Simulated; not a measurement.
Relative stability

Two relaxed structures of CH$_{3}$OSSi (charge +1), closed shell (PBE0-D4/def2-TZVP; forces vanish, vibrations not checked).

A:

```xyz
7
angstrom
C -0.1564 0.1380 -0.1841
Si -1.1717 1.3671 0.4344
O 0.5183 -0.7030 -0.7260
S 1.6464 -1.7809 0.1503
H -0.5528 2.6947 0.5139
H -2.5069 0.9158 0.8416
H 1.9844 -2.3665 -1.0144
```

B:

C1  (-1.104, 1.337, 0.671)
Si2  (-0.369, 0.310, -0.519)
O3  (0.652, -0.850, -0.701)
S4  (1.718, -1.866, 0.137)
H5  (-0.834, 2.394, 0.585)
H6  (-2.177, 1.172, 0.810)
H7  (2.114, -2.496, -0.985)
(Å)

Program: an electronic-structure code. Basis: def2-TZVPP. Cores are frozen in the correlated methods. B3LYP uses VWN-RPA correlation.

(1) Which structure is lower at CCSD(T), and by how much? (Judge from chemistry; the value comes from the calculation.)

The T1 diagnostic stays at or below 0.026. The T1 diagnostic is large here, which may signal multireference character or strong orbital relaxation, so CCSD(T) is less sure. The restricted Hartree–Fock reference is unstable towards an unrestricted one at one or more of these structures. A large double-excitation amplitude points to some diradical character; no triplet was computed.

Answers

(1) By the calculation: B, by 130.1 kJ/mol (electronic energy, against the other). By their contacts, A is CH₃OSSi ([SiH2][C][O][SH]), total charge +1 and B is CH₃OSSi ([CH2][Si][O][SH]), total charge +1.

All methods give the same order:

```tsv
method	E(B) − E(A) (kJ/mol)
PBE-D4	-93.5
r2SCAN-D4	-103.4
PBE0-D4	-109.8
B3LYP-D4	-110.0
wB97M-V	-119.8
HF	-116.9
MP2	-138.3
CCSD	-131.3
CCSD(T)	-130.1
```

Labels in which every atom is bracketed show which atoms are joined, not bond orders.

For scale, one of the runs: CCSD(T)/def2-TZVPP, 188 basis functions, launched by `dft run in.yaml --threads 2 --pin off --events-out ev --progress --plain --max-ram 4352MiB`. The run took 61 s on 2 CPU threads of an Arm Neoverse V1 (shared host), with 1.8 GiB of host memory at its peak.
